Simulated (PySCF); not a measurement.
PySCF input (M06-2X/def2-TZVPD):

```python
from pyscf import gto, scf, dft

mol = gto.M(
    atom='''
    Ge   -0.08477720   -0.07437620   -0.00531560
    O    -1.30740316   -1.14700261   -0.08197526
    F    -0.02643976    1.54895718   -0.55155935
    F     1.49000595   -0.26495060    0.64332616
    ''',
    basis='def2-tzvpd',
    charge=0,
    spin=0,
    verbose=4,
)

mf = dft.RKS(mol, xc='m062x').density_fit(auxbasis='def2-universal-jkfit')
mf.grids.level = 4
mf.conv_tol = 1e-9
mf.max_cycle = 100
mf.max_memory = 1500
mf.kernel()
if not mf.converged:
    mf = mf.newton()
    mf.kernel(mf.make_rdm1())
mf.analyze()
```

Output:

```
PySCF version 2.14.0

[INPUT] verbose = 4
[INPUT] num. atoms = 4
[INPUT] num. electrons = 58
[INPUT] charge = 0
[INPUT] spin (= nelec alpha-beta = 2S) = 0
[INPUT] symmetry False subgroup None
[INPUT] Mole.unit = angstrom
[INPUT] Symbol           X                Y                Z      unit          X                Y                Z       unit  Magmom
[INPUT]  1 Ge    -0.084777200000  -0.074376200000  -0.005315600000 AA   -0.160205689607  -0.140550648186  -0.010045028188 Bohr   0.0
[INPUT]  2 O     -1.307403160000  -1.147002610000  -0.081975260000 AA   -2.470633906791  -2.167520797061  -0.154910790390 Bohr   0.0
[INPUT]  3 F     -0.026439760000   1.548957180000  -0.551559350000 AA   -0.049963905199   2.927104848879  -1.042296112943 Bohr   0.0
[INPUT]  4 F      1.490005950000  -0.264950600000   0.643326160000 AA    2.815703169472  -0.500684070539   1.215710251168 Bohr   0.0

nuclear repulsion = 302.4565052252
number of shells = 60
number of NR pGTOs = 271
number of NR cGTOs = 174
basis = def2-tzvpd
ecp = {}

******** <class 'pyscf.df.df_jk.DFRKS'> ********
method = DFRKS
initial guess = minao
damping factor = 0
level_shift factor = 0
DIIS = <class 'pyscf.scf.diis.CDIIS'>
diis_start_cycle = 1
diis_space = 8
diis_damp = 0
SCF conv_tol = 1e-09
SCF conv_tol_grad = None
SCF max_cycles = 100
direct_scf = False
XC library pyscf.dft.libxc version 7.1.2
    S. Lehtola, C. Steigemann, M. J. T. Oliveira, and M. A. L. Marques,  SoftwareX 7, 1–5 (2018)
XC functionals = m062x
    Y. Zhao and D. G. Truhlar,  Theor. Chem. Acc. 120, 215 (2008)
    Y. Zhao and D. G. Truhlar,  Theor. Chem. Acc. 120, 215 (2008)
radial grids:
    Treutler-Ahlrichs [JCP 102, 346 (1995); DOI:10.1063/1.469408] (M4) radial grids

becke partition: Becke, JCP 88, 2547 (1988); DOI:10.1063/1.454033
pruning grids: <function nwchem_prune>
grids dens level: 4
symmetrized grids: False
atomic radii adjust function: <function treutler_atomic_radii_adjust>
small_rho_cutoff = 0
Set gradient conv threshold to 3.16228e-05
Initial guess from minao.
tot grids = 116120
******** <class 'pyscf.df.df.DF'> ********
auxbasis = def2-universal-jkfit
init E= -2351.48215638197
  HOMO = -0.452782218835611  LUMO = -0.135260055856989  gap/eV = 8.64022
cycle= 1 E= -2351.74993864263  delta_E= -0.268  |g|= 1.16  |ddm|= 1.94
  HOMO = -0.236747702410918  LUMO = -0.0813804369255171  gap/eV = 4.22776
cycle= 2 E= -2350.93042326765  delta_E= 0.82  |g|= 2.32  |ddm|= 2.32
  HOMO = -0.459944455036887  LUMO = -0.100184258768641  gap/eV = 9.78957
[...]
cycle= 11 E= -2351.99331561158  delta_E= -1.42e-10  |g|= 4.72e-06  |ddm|= 2.84e-05
  HOMO = -0.409025321110647  LUMO = -0.0812535760743559  gap/eV = 8.91912
Extra cycle  E= -2351.9933156116  delta_E= -1.27e-11  |g|= 5.23e-06  |ddm|= 6e-06
converged SCF energy = -2351.9933156116
**** SCF Summaries ****
Total Energy =                       -2351.993315611596699
Nuclear Repulsion Energy =             302.456505225199635
One-electron Energy =                -3878.318731289461539
Two-electron Energy =                 1223.868910452665205
Two-electron Coulomb Energy =         1332.479460986832237
DFT Exchange-Correlation Energy =     -108.610550534166933
HOMO-LUMO gap [eV] =                     8.919123480631546
**** MO energy ****
MO #1   energy= -401.139919504065  occ= 2
MO #2   energy= -50.6444235177923  occ= 2
MO #3   energy= -45.1714522650438  occ= 2
MO #4   energy= -45.1679819648616  occ= 2
MO #5   energy= -45.165952319238   occ= 2
MO #6   energy= -25.2882742338247  occ= 2
MO #7   energy= -25.2882644898654  occ= 2
MO #8   energy= -19.6474057561608  occ= 2
MO #9   energy= -6.61672118846884  occ= 2
MO #10  energy= -4.78746138237232  occ= 2
MO #11  energy= -4.7793259585497   occ= 2
MO #12  energy= -4.77405507038031  occ= 2
MO #13  energy= -1.53095681377631  occ= 2
MO #14  energy= -1.53042492319916  occ= 2
MO #15  energy= -1.52287961752949  occ= 2
MO #16  energy= -1.51890535945779  occ= 2
MO #17  energy= -1.51851712860199  occ= 2
MO #18  energy= -1.36905438354368  occ= 2
MO #19  energy= -1.34205919225711  occ= 2
MO #20  energy= -1.06559860251313  occ= 2
MO #21  energy= -0.685195616575847 occ= 2
MO #22  energy= -0.607974611990774 occ= 2
MO #23  energy= -0.587081249225649 occ= 2
MO #24  energy= -0.586328622446724 occ= 2
MO #25  energy= -0.563259630099624 occ= 2
MO #26  energy= -0.551948169100153 occ= 2
MO #27  energy= -0.47614198843366  occ= 2
MO #28  energy= -0.412975008330098 occ= 2
MO #29  energy= -0.409025321110647 occ= 2
MO #30  energy= -0.0812535760743559 occ= 0
MO #31  energy= -0.041030073818921 occ= 0
MO #32  energy= 0.0384366573711476 occ= 0
MO #33  energy= 0.0411204306810382 occ= 0
MO #34  energy= 0.0553532615354154 occ= 0
MO #35  energy= 0.0744471490554839 occ= 0
MO #36  energy= 0.0921834160574527 occ= 0
MO #37  energy= 0.0927103459131681 occ= 0
MO #38  energy= 0.0945796573366163 occ= 0
MO #39  energy= 0.0994558103648405 occ= 0
MO #40  energy= 0.10804128381718   occ= 0
MO #41  energy= 0.130381787825831  occ= 0
MO #42  energy= 0.147898283636958  occ= 0
MO #43  energy= 0.164491885004957  occ= 0
MO #44  energy= 0.164616454332793  occ= 0
MO #45  energy= 0.169138303682501  occ= 0
MO #46  energy= 0.179526711711621  occ= 0
MO #47  energy= 0.226171536356989  occ= 0
MO #48  energy= 0.251439933146971  occ= 0
MO #49  energy= 0.29055689752143   occ= 0
MO #50  energy= 0.3152120707515    occ= 0
MO #51  energy= 0.338056411394256  occ= 0
MO #52  energy= 0.348802365940219  occ= 0
MO #53  energy= 0.362187678843593  occ= 0
MO #54  energy= 0.376846027518632  occ= 0
MO #55  energy= 0.392939075624118  occ= 0
MO #56  energy= 0.407505806100439  occ= 0
MO #57  energy= 0.409955652495074  occ= 0
MO #58  energy= 0.438164560411767  occ= 0
MO #59  energy= 0.495228547192377  occ= 0
MO #60  energy= 0.499101067343651  occ= 0
MO #61  energy= 0.508787312224722  occ= 0
MO #62  energy= 0.521801962887014  occ= 0
MO #63  energy= 0.536193003256776  occ= 0
MO #64  energy= 0.54508264777394   occ= 0
MO #65  energy= 0.56072363052841   occ= 0
MO #66  energy= 0.581891546835569  occ= 0
MO #67  energy= 0.621849840213625  occ= 0
MO #68  energy= 0.631064028261367  occ= 0
MO #69  energy= 0.648432561652103  occ= 0
MO #70  energy= 0.648679001647098  occ= 0
MO #71  energy= 0.668463654577641  occ= 0
MO #72  energy= 0.693180228973382  occ= 0
MO #73  energy= 0.753930183084684  occ= 0
MO #74  energy= 0.757279094700252  occ= 0
MO #75  energy= 0.806571871062046  occ= 0
MO #76  energy= 0.829354115143049  occ= 0
MO #77  energy= 0.887886848028004  occ= 0
MO #78  energy= 0.89512171025208   occ= 0
MO #79  energy= 0.923814448915089  occ= 0
MO #80  energy= 0.934007897643774  occ= 0
MO #81  energy= 1.02234455220251   occ= 0
MO #82  energy= 1.0259764601571    occ= 0
MO #83  energy= 1.02837703436237   occ= 0
MO #84  energy= 1.04489979008484   occ= 0
MO #85  energy= 1.05339006179489   occ= 0
MO #86  energy= 1.07341875700788   occ= 0
MO #87  energy= 1.10707764065199   occ= 0
MO #88  energy= 1.14364095372121   occ= 0
MO #89  energy= 1.19213509346769   occ= 0
MO #90  energy= 1.21920722968126   occ= 0
MO #91  energy= 1.22866098360046   occ= 0
MO #92  energy= 1.23707846968713   occ= 0
MO #93  energy= 1.26227945504631   occ= 0
MO #94  energy= 1.26568658052745   occ= 0
MO #95  energy= 1.31463992194302   occ= 0
MO #96  energy= 1.32004854030835   occ= 0
MO #97  energy= 1.3263131563469    occ= 0
MO #98  energy= 1.45496207731535   occ= 0
MO #99  energy= 1.65349822800759   occ= 0
MO #100 energy= 1.84807788601919   occ= 0
MO #101 energy= 1.90493976460108   occ= 0
MO #102 energy= 2.04656312315538   occ= 0
MO #103 energy= 2.06687382688171   occ= 0
MO #104 energy= 2.22760310710911   occ= 0
MO #105 energy= 2.28242203289554   occ= 0
MO #106 energy= 2.2989114964837    occ= 0
MO #107 energy= 2.31087728041477   occ= 0
[...]
```
